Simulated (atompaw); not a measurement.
## Pseudopotential generation for plutonium (Pu): PAW (atompaw), LDA (PW92), scalar-relativistic.

atompaw 4.2.0.5 input, output lines left out:

```
Pu 94
LDA-PW scalarrelativistic loggrid 2001 logderivrange -6 5 276
7 7 6 5 0 0
7 1 0
6 2 0
5 3 6
0 0 0
c
c
c
c
c
v
v
c
c
c
c
v
v
c
c
c
v
c
v
3
3.00 2.35 2.55 2.10
n
n
y
0.45
n
y
0.35
n
custom polynom vanderbiltortho sinc
4 1 troulliermartins
2.45
3.00
2.55
2.45
3.00
3.00
3.00
2.00
```

* Cutoffs needed: 15 Ry and 25 Ry (the cutoffs (Ry, on a coarse ladder) from which the occupation-weighted sum of valence levels, in a spherical-Bessel basis at the reference potential, stays within 10 and 1 mRy of its value at 400 Ry)
* Ghost test: no extra level below or beside the all-electron valence levels (s, p, d, f tested) (spherical-Bessel basis up to 400 Ry, 20 bohr box)
* Lowest eigenvalue of the overlap operator: 0.52 (s channel)
* Overlap eigenvalues printed by atompaw (projector basis): 0.288, 0.425, 1.47, 3.7, 45.5, 45.8, 1.17e+03, 5.66e+03
* Share of each valence orbital outside the PAW sphere: 6s 0 %, 7s 77 %, 6p 4 %, 7p 96 %, 6d 56 %, 5f 5 %

The atompaw run behind this took 18 s on one thread (processor not recorded).
